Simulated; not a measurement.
def2 core potentials replace the inner electrons of Sn.

Species: drum (HSn)5(ethylSn)O6(HCO2)6 (charge 0, multiplicity 1).

Method: PBE-D3(BJ)/def2-SVP. No frequencies were computed at this level.

Input:
```yaml
crystal:
  periodic: [false, false, false]
  atoms:
    - { symbol: Sn, position_ang: [1.9097, -0.1005, 0.5706] }
    - { symbol: O, position_ang: [0.5362, 1.4974, 0.5706] }
    - { symbol: Sn, position_ang: [-1.5343, 1.8879, 0.5706] }
    - { symbol: O, position_ang: [-2.2313, -0.1005, 0.5706] }
    - { symbol: Sn, position_ang: [-1.5343, -2.0889, 0.5706] }
    - { symbol: O, position_ang: [0.5362, -1.6983, 0.5706] }
    - { symbol: O, position_ang: [1.4587, -0.1005, -1.5294] }
    - { symbol: Sn, position_ang: [0.7617, 1.8879, -1.5294] }
    - { symbol: O, position_ang: [-1.3088, 1.4974, -1.5294] }
    - { symbol: Sn, position_ang: [-2.6823, -0.1005, -1.5294] }
    - { symbol: O, position_ang: [-1.3088, -1.6983, -1.5294] }
    - { symbol: Sn, position_ang: [0.7617, -2.0889, -1.5294] }
    - { symbol: O, position_ang: [3.6165, 1.2562, 0.2765] }
    - { symbol: O, position_ang: [2.79, 2.6877, -1.2353] }
    - { symbol: C, position_ang: [3.7055, 2.2619, -0.4794] }
    - { symbol: H, position_ang: [4.6408, 2.8019, -0.4794] }
    - { symbol: O, position_ang: [0.4402, 4.0443, -1.2353] }
    - { symbol: O, position_ang: [-1.2127, 4.0443, 0.2765] }
    - { symbol: C, position_ang: [-0.3863, 4.6243, -0.4794] }
    - { symbol: H, position_ang: [-0.3863, 5.7043, -0.4794] }
    - { symbol: O, position_ang: [-3.5625, 2.6877, 0.2765] }
    - { symbol: O, position_ang: [-4.389, 1.2562, -1.2353] }
    - { symbol: C, position_ang: [-4.4781, 2.2619, -0.4794] }
    - { symbol: H, position_ang: [-5.4134, 2.8019, -0.4794] }
    - { symbol: O, position_ang: [-4.389, -1.4571, -1.2353] }
    - { symbol: O, position_ang: [-3.5625, -2.8886, 0.2765] }
    - { symbol: C, position_ang: [-4.4781, -2.4629, -0.4794] }
    - { symbol: H, position_ang: [-5.4134, -3.0029, -0.4794] }
    - { symbol: O, position_ang: [-1.2127, -4.2453, 0.2765] }
    - { symbol: O, position_ang: [0.4402, -4.2453, -1.2353] }
    - { symbol: C, position_ang: [-0.3863, -4.8253, -0.4794] }
    - { symbol: H, position_ang: [-0.3863, -5.9053, -0.4794] }
    - { symbol: O, position_ang: [2.79, -2.8886, -1.2353] }
    - { symbol: O, position_ang: [3.6165, -1.4571, 0.2765] }
    - { symbol: C, position_ang: [3.7055, -2.4629, -0.4794] }
    - { symbol: H, position_ang: [4.6408, -3.0029, -0.4794] }
    - { symbol: H, position_ang: [-1.8851, 2.4956, 2.1299] }
    - { symbol: H, position_ang: [-1.8851, -2.6966, 2.1299] }
    - { symbol: H, position_ang: [1.1126, 2.4956, -3.0888] }
    - { symbol: H, position_ang: [-3.384, -0.1005, -3.0888] }
    - { symbol: H, position_ang: [1.1126, -2.6966, -3.0888] }
    - { symbol: C, position_ang: [2.792, -0.1005, 2.5312] }
    - { symbol: C, position_ang: [2.4832, 1.1175, 3.392] }
    - { symbol: H, position_ang: [3.8795, -0.1864, 2.4247] }
    - { symbol: H, position_ang: [2.4588, -0.9984, 3.064] }
    - { symbol: H, position_ang: [2.9745, 1.025, 4.3662] }
    - { symbol: H, position_ang: [2.8399, 2.0405, 2.9218] }
    - { symbol: H, position_ang: [1.4066, 1.2212, 3.5667] }
basis:
  gaussian: { orbitals: def2-svp }
hamiltonian:
  xc: pbe
  dispersion: d3bj
relax:
  max_steps: 150
  f_tol: 0.02
scf:
  lower_state_search: "off"
```

Output:

```
[...]
mean field evaluation 2: about -80042.6222 eV, gradient 3.7e2 eV
mean field evaluation 4: about -80317.7187 eV, gradient 3.9e1 eV
mean field evaluation 8: about -80321.1514 eV, gradient 5.5e-1 eV
mean field evaluation 16: about -80320.9668 eV, gradient 4.6e-2 eV
mean field evaluation 32: about -80320.9668 eV, gradient 1.6e-5 eV
mean field -80320.96679344 eV, -2951.7410861521 hartree, gradient 6.2e-6 eV, S^2 0.000000; 0 other end points of the search recorded, 0 dependent functions left out
reference -80320.96688519 eV, -2951.7410895238 hartree; 170, 170 occupied and 430, 430 virtual orbitals, 6512 factors
relax step   1: F+E_penalty+E_count = -80323.36722239 eV  Δ(F+E_penalty+E_count) = +0.000e0 eV  max|allowed force component| = 1.526e0 eV/Å  Δτ_max = 0.0000 Å  (30 SCF iters, accepted)
these checks for a lower state are left out or cut short: stability, starts, cluster_reference, orbital_swaps, neighbouring_geometries, increment
6512 factors; their error is unknown
mean field -80322.46686979 eV, -2951.7962129413 hartree, gradient 2.2e-6 eV, S^2 0.000000; 0 other end points of the search recorded, 0 dependent functions left out
reference -80322.46696267 eV, -2951.7962163546 hartree; 170, 170 occupied and 430, 430 virtual orbitals, 6512 factors
relax step   2: F+E_penalty+E_count = -80324.81450210 eV  Δ(F+E_penalty+E_count) = -1.447e0 eV  max|allowed force component| = 9.361e-1 eV/Å  Δτ_max = 0.1950 Å  (28 SCF iters, accepted)
these checks for a lower state are left out or cut short: stability, starts, cluster_reference, orbital_swaps, neighbouring_geometries, increment
6512 factors; their error is unknown
mean field -80322.95895774 eV, -2951.8142968400 hartree, gradient 2.8e-6 eV, S^2 0.000000; 0 other end points of the search recorded, 0 dependent functions left out
reference -80322.95905032 eV, -2951.8143002422 hartree; 170, 170 occupied and 430, 430 virtual orbitals, 6512 factors
relax step   3: F+E_penalty+E_count = -80325.31363322 eV  Δ(F+E_penalty+E_count) = -4.991e-1 eV  max|allowed force component| = 4.649e-1 eV/Å  Δτ_max = 0.1948 Å  (22 SCF iters, accepted)
these checks for a lower state are left out or cut short: stability, starts, cluster_reference, orbital_swaps, neighbouring_geometries, increment
6512 factors; their error is unknown
mean field -80323.18536388 eV, -2951.8226171122 hartree, gradient 2.7e-6 eV, S^2 0.000000; 0 other end points of the search recorded, 0 dependent functions left out
reference -80323.18545590 eV, -2951.8226204939 hartree; 170, 170 occupied and 430, 430 virtual orbitals, 6512 factors
relax step   4: F+E_penalty+E_count = -80325.55787776 eV  Δ(F+E_penalty+E_count) = -2.442e-1 eV  max|allowed force component| = 2.014e-1 eV/Å  Δτ_max = 0.2000 Å  (22 SCF iters, accepted)
these checks for a lower state are left out or cut short: stability, starts, cluster_reference, orbital_swaps, neighbouring_geometries, increment
6512 factors; their error is unknown
mean field -80323.26559038 eV, -2951.8255653817 hartree, gradient 2.1e-6 eV, S^2 0.000000; 0 other end points of the search recorded, 0 dependent functions left out
reference -80323.26568160 eV, -2951.8255687339 hartree; 170, 170 occupied and 430, 430 virtual orbitals, 6512 factors
relax step   5: F+E_penalty+E_count = -80325.65807386 eV  Δ(F+E_penalty+E_count) = -1.002e-1 eV  max|allowed force component| = 8.992e-2 eV/Å  Δτ_max = 0.2000 Å  (22 SCF iters, accepted)
these checks for a lower state are left out or cut short: stability, starts, cluster_reference, orbital_swaps, neighbouring_geometries, increment
6512 factors; their error is unknown
mean field evaluation 64: about -80323.3420 eV, gradient 5.5e0 eV
mean field -80323.27761485 eV, -2951.8260072726 hartree, gradient 1.9e-6 eV, S^2 0.000000; 0 other end points of the search recorded, 0 dependent functions left out
reference -80323.27770603 eV, -2951.8260106234 hartree; 170, 170 occupied and 430, 430 virtual orbitals, 6512 factors
relax step   6: F+E_penalty+E_count = -80325.67925928 eV  Δ(F+E_penalty+E_count) = -2.119e-2 eV  max|allowed force component| = 1.344e-1 eV/Å  Δτ_max = 0.2000 Å  (22 SCF iters, accepted)
these checks for a lower state are left out or cut short: stability, starts, cluster_reference, orbital_swaps, neighbouring_geometries, increment
6512 factors; their error is unknown
mean field -80323.28356721 eV, -2951.8262260179 hartree, gradient 2.1e-6 eV, S^2 0.000000; 0 other end points of the search recorded, 0 dependent functions left out
reference -80323.28365816 eV, -2951.8262293604 hartree; 170, 170 occupied and 430, 430 virtual orbitals, 6512 factors
relax step   7: F+E_penalty+E_count = -80325.68678381 eV  Δ(F+E_penalty+E_count) = -7.525e-3 eV  max|allowed force component| = 7.989e-2 eV/Å  Δτ_max = 0.2000 Å  (22 SCF iters, accepted)
these checks for a lower state are left out or cut short: stability, starts, cluster_reference, orbital_swaps, neighbouring_geometries, increment
6512 factors; their error is unknown
mean field -80323.28395220 eV, -2951.8262401659 hartree, gradient 2.0e-6 eV, S^2 0.000000; 0 other end points of the search recorded, 0 dependent functions left out
reference -80323.28404308 eV, -2951.8262435058 hartree; 170, 170 occupied and 430, 430 virtual orbitals, 6512 factors
relax step   8: F+E_penalty+E_count = -80325.68886458 eV  Δ(F+E_penalty+E_count) = -2.081e-3 eV  max|allowed force component| = 1.446e-2 eV/Å  Δτ_max = 0.0404 Å  (24 SCF iters, accepted)
these checks for a lower state are left out or cut short: stability, starts, cluster_reference, orbital_swaps, neighbouring_geometries, increment
6512 factors; their error is unknown
mean field -80323.28179795 eV, -2951.8261609987 hartree, gradient 2.0e-6 eV, S^2 0.000000; 0 other end points of the search recorded, 0 dependent functions left out
reference -80323.28188868 eV, -2951.8261643330 hartree; 170, 170 occupied and 430, 430 virtual orbitals, 6512 factors
relax step   9: F+E_penalty+E_count = -80325.68924139 eV  Δ(F+E_penalty+E_count) = -3.768e-4 eV  max|allowed force component| = 5.630e-2 eV/Å  Δτ_max = 0.0806 Å  (23 SCF iters, accepted)
these checks for a lower state are left out or cut short: stability, starts, cluster_reference, orbital_swaps, neighbouring_geometries, increment
6512 factors; their error is unknown
mean field evaluation 96: about -80323.2770 eV, gradient 1.5e-3 eV
mean field -80323.27703869 eV, -2951.8259860994 hartree, gradient 2.0e-6 eV, S^2 0.000000; 0 other end points of the search recorded, 0 dependent functions left out
reference -80323.27712933 eV, -2951.8259894303 hartree; 170, 170 occupied and 430, 430 virtual orbitals, 6512 factors
relax step  10: F+E_penalty+E_count = -80325.68602252 eV  Δ(F+E_penalty+E_count) = +3.219e-3 eV  max|allowed force component| = 1.659e-1 eV/Å  Δτ_max = 0.0600 Å  (23 SCF iters, rejected (line search))
these checks for a lower state are left out or cut short: stability, starts, cluster_reference, orbital_swaps, neighbouring_geometries, increment
6512 factors; their error is unknown
mean field -80323.28135540 eV, -2951.8261447354 hartree, gradient 1.9e-6 eV, S^2 0.000000; 0 other end points of the search recorded, 0 dependent functions left out
reference -80323.28144609 eV, -2951.8261480684 hartree; 170, 170 occupied and 430, 430 virtual orbitals, 6512 factors
relax step  11: F+E_penalty+E_count = -80325.68915214 eV  Δ(F+E_penalty+E_count) = +8.925e-5 eV  max|allowed force component| = 1.179e-1 eV/Å  Δτ_max = 0.0300 Å  (24 SCF iters, rejected (line search))
these checks for a lower state are left out or cut short: stability, starts, cluster_reference, orbital_swaps, neighbouring_geometries, increment
6512 factors; their error is unknown
mean field -80323.28302910 eV, -2951.8262062428 hartree, gradient 2.0e-6 eV, S^2 0.000000; 0 other end points of the search recorded, 0 dependent functions left out
reference -80323.28311984 eV, -2951.8262095772 hartree; 170, 170 occupied and 430, 430 virtual orbitals, 6512 factors
relax step  12: F+E_penalty+E_count = -80325.68974412 eV  Δ(F+E_penalty+E_count) = -5.027e-4 eV  max|allowed force component| = 2.687e-2 eV/Å  Δτ_max = 0.0150 Å  (25 SCF iters, accepted)
these checks for a lower state are left out or cut short: stability, starts, cluster_reference, orbital_swaps, neighbouring_geometries, increment
6512 factors; their error is unknown
mean field -80323.28288785 eV, -2951.8262010521 hartree, gradient 1.4e-6 eV, S^2 0.000000; 0 other end points of the search recorded, 0 dependent functions left out
reference -80323.28297857 eV, -2951.8262043858 hartree; 170, 170 occupied and 430, 430 virtual orbitals, 6512 factors
relax step  13: F+E_penalty+E_count = -80325.68997913 eV  Δ(F+E_penalty+E_count) = -2.350e-4 eV  max|allowed force component| = 4.210e-3 eV/Å  Δτ_max = 0.0131 Å  (17 SCF iters, accepted)
Total energy: -80325.69006984 eV, -2951.9146633585 hartree
Atom 0 at     1.962649    -0.126267     0.636780 Å, force     0.003378    -0.001728     0.000732 eV/Å
Atom 1 at     0.678178     1.578848     0.416890 Å, force     0.002344     0.001319    -0.002014 eV/Å
Atom 2 at    -1.403156     1.831615     0.741116 Å, force    -0.002831     0.000119     0.001042 eV/Å
Atom 3 at    -2.230909    -0.116815     0.502999 Å, force    -0.000672     0.000004    -0.000253 eV/Å
Atom 4 at    -1.404143    -2.069431     0.716285 Å, force    -0.000510    -0.001954    -0.000956 eV/Å
Atom 5 at     0.681122    -1.825292     0.393191 Å, force    -0.000418    -0.001821    -0.000482 eV/Å
Atom 6 at     1.597395    -0.108513    -1.471489 Å, force     0.000541     0.002683     0.000363 eV/Å
Atom 7 at     0.769139     1.840440    -1.697125 Å, force    -0.001403     0.000351     0.001611 eV/Å
Atom 8 at    -1.325737     1.582928    -1.383499 Å, force     0.000011     0.001312    -0.000683 eV/Å
Atom 9 at    -2.604534    -0.102670    -1.605789 Å, force    -0.001427    -0.001169     0.001090 eV/Å
Atom 10 at    -1.326917    -1.792020    -1.404064 Å, force     0.000421     0.001384    -0.001414 eV/Å
Atom 11 at     0.765714    -2.052681    -1.726568 Å, force    -0.001723    -0.003715     0.000093 eV/Å
Atom 12 at     3.633805     1.308311     0.268951 Å, force    -0.000229     0.000134    -0.000226 eV/Å
Atom 13 at     2.833484     2.593954    -1.442681 Å, force     0.000863    -0.000003    -0.000159 eV/Å
Atom 14 at     3.704236     2.224031    -0.600504 Å, force    -0.000444     0.001019     0.000470 eV/Å
Atom 15 at     4.671309     2.789459    -0.632987 Å, force    -0.000281    -0.000475     0.000692 eV/Å
Atom 16 at     0.390073     3.998412    -1.361305 Å, force     0.000409    -0.000380    -0.000897 eV/Å
Atom 17 at    -1.042245     3.992373     0.420676 Å, force    -0.000895    -0.000301     0.000041 eV/Å
Atom 18 at    -0.327056     4.539049    -0.469953 Å, force     0.000227     0.000506     0.000462 eV/Å
Atom 19 at    -0.330181     5.659394    -0.467967 Å, force    -0.000039    -0.000214     0.000180 eV/Å
Atom 20 at    -3.473075     2.576075     0.504960 Å, force     0.000077     0.000183     0.000073 eV/Å
Atom 21 at    -4.272643     1.301743    -1.215874 Å, force    -0.000375    -0.000658    -0.001020 eV/Å
Atom 22 at    -4.344478     2.209434    -0.337177 Å, force     0.000994     0.000090     0.000003 eV/Å
Atom 23 at    -5.315154     2.767297    -0.298582 Å, force     0.000177    -0.000288     0.000222 eV/Å
Atom 24 at    -4.273872    -1.509861    -1.233403 Å, force    -0.000214    -0.000147    -0.000488 eV/Å
Atom 25 at    -3.475908    -2.806783     0.471287 Å, force     0.000662     0.000013     0.000217 eV/Å
Atom 26 at    -4.346992    -2.428060    -0.365702 Å, force     0.000119     0.000014     0.000183 eV/Å
Atom 27 at    -5.318872    -2.984219    -0.333312 Å, force     0.000039    -0.000190     0.000039 eV/Å
Atom 28 at    -1.049547    -4.226136     0.364489 Å, force     0.000025     0.001063     0.000465 eV/Å
Atom 29 at     0.380563    -4.213187    -1.419610 Å, force     0.000348    -0.000187    -0.000257 eV/Å
Atom 30 at    -0.336803    -4.763071    -0.533866 Å, force    -0.000041     0.000571    -0.000415 eV/Å
Atom 31 at    -0.342696    -5.883310    -0.546079 Å, force    -0.000096    -0.000110     0.000038 eV/Å
Atom 32 at     2.830497    -2.810466    -1.490048 Å, force    -0.000864    -0.000362    -0.001324 eV/Å
Atom 33 at     3.639643    -1.539314     0.228586 Å, force    -0.001034     0.000720    -0.000040 eV/Å
Atom 34 at     3.706784    -2.445051    -0.651686 Å, force     0.000293     0.000503     0.000469 eV/Å
Atom 35 at     4.676484    -3.004700    -0.698711 Å, force     0.000226    -0.000420     0.000449 eV/Å
Atom 36 at    -1.448966     2.001821     2.451837 Å, force     0.000404     0.000273     0.001070 eV/Å
Atom 37 at    -1.448785    -2.257961     2.424702 Å, force     0.000186     0.000031     0.000663 eV/Å
Atom 38 at     0.819765     2.028138    -3.403733 Å, force    -0.000120    -0.000306    -0.001335 eV/Å
Atom 39 at    -2.881636    -0.092295    -3.301159 Å, force     0.000487     0.000097    -0.000561 eV/Å
Atom 40 at     0.811752    -2.214484    -3.436047 Å, force     0.000132     0.000458    -0.000302 eV/Å
Atom 41 at     2.275560    -0.130408     2.777691 Å, force     0.002253     0.001314     0.000533 eV/Å
Atom 42 at     2.191338     1.254518     3.406600 Å, force    -0.000329    -0.004210     0.001700 eV/Å
Atom 43 at     3.271835    -0.601117     2.895044 Å, force    -0.003247     0.001791     0.001083 eV/Å
Atom 44 at     1.517150    -0.836060     3.173559 Å, force    -0.000450    -0.000609     0.001241 eV/Å
Atom 45 at     2.383778     1.200801     4.499222 Å, force    -0.000126    -0.000734     0.001804 eV/Å
Atom 46 at     2.938375     1.945782     2.969133 Å, force     0.002827     0.000375    -0.003925 eV/Å
Atom 47 at     1.192980     1.714751     3.266524 Å, force     0.000321     0.003652    -0.000278 eV/Å
Dipole moment:     0.132674     0.015545     0.245936 e Å
Checks for a lower state left out: stability, starts, cluster_reference, orbital_swaps, neighbouring_geometries, increment
```

Cost: around 30 core-minutes (rough).
